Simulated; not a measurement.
Two structures of CH$_{7}$BF$_{2}$Si, closed shell, reached by relaxing down either side of one saddle point (PBE0-D4/def2-TZVP). Energies are electronic, without zero-point energy. Program: an electronic-structure code. Basis: def2-TZVPP and def2-QZVPP. Cores are frozen in the correlated methods. Extrapolation: Hartree–Fock as exp(−7.88 √X), correlation as X^−2.97. First:

B1  (-0.464, -0.160, -1.389)
C2  (0.747, 0.682, -1.881)
F3  (-0.408, -1.478, -1.285)
F4  (-1.630, 0.392, -1.092)
H5  (0.458, 0.175, 1.208)
Si6  (-0.280, -0.426, 2.352)
H7  (0.698, 0.766, -2.973)
H8  (1.699, 0.209, -1.639)
H9  (0.728, 1.697, -1.482)
H10  (0.622, -1.364, 3.064)
H11  (-1.469, -1.151, 1.844)
H12  (-0.702, 0.659, 3.273)
(Å)

Second:

B1  (-1.337, -0.854, -0.177)
C2  (1.392, 1.045, -1.325)
F3  (-0.946, -1.863, -0.932)
F4  (-2.165, 0.007, -0.739)
H5  (1.237, 0.835, -0.266)
Si6  (-0.733, -0.660, 1.755)
H7  (0.594, 0.600, -1.919)
H8  (2.349, 0.626, -1.634)
H9  (1.396, 2.124, -1.477)
H10  (0.619, -1.248, 1.935)
H11  (-1.694, -1.385, 2.630)
H12  (-0.712, 0.773, 2.148)
(Å)

Which bonds change from the first to the second?

CH₃BF₂ ([CH3][B]([F])[F]) + SiH₄ → BSiH₃F₂ ([F][B]([F])[SiH3]) + CH₄; bonds formed: B1–Si6, C2–H5; bonds broken: B1–C2, H5–Si6.

Give the saddle point's structure and its height above each. (An estimate is asked for; the value comes from the calculation.)

By the calculation: 240.2 kJ/mol above the first and 207.8 kJ/mol above the second (CCSD(T) at an estimated basis limit (MP2 extrapolated from triple and quadruple zeta, plus CCSD(T) − MP2 in triple zeta)).
```tsv
atom	x (Å)	y (Å)	z (Å)
B1	-0.5038	-0.2728	-0.5407
C2	0.8238	0.6681	-1.2676
F3	-0.3871	-1.5479	-1.0012
F4	-1.6582	0.3996	-0.7991
H5	0.4581	0.2922	0.0658
Si6	-0.4030	-0.4351	1.6674
H7	0.3975	0.5008	-2.2603
H8	1.8198	0.2280	-1.2247
H9	0.8441	1.7381	-1.0618
H10	0.7825	-1.1658	2.1890
H11	-1.6264	-1.2585	1.8372
H12	-0.5471	0.8532	2.3959
```

T1 diagnostic: at most 0.013. The start structure is not quite a true minimum (one mode of 27i cm⁻¹). The end structure is not quite a true minimum (one mode of 68i cm⁻¹).

Labels in which every atom is bracketed show which atoms are joined, not bond orders.

For scale, one of the runs: CCSD(T)/def2-TZVPP, 264 basis functions, launched by `dft run in.yaml --threads 8 --pin off --events-out ev --progress --plain --max-ram 19148MiB`. Time: 99 s of wall clock on 8 CPU threads of an AMD EPYC 7R43; the host was shared. Peak host memory: 6.7 GiB.
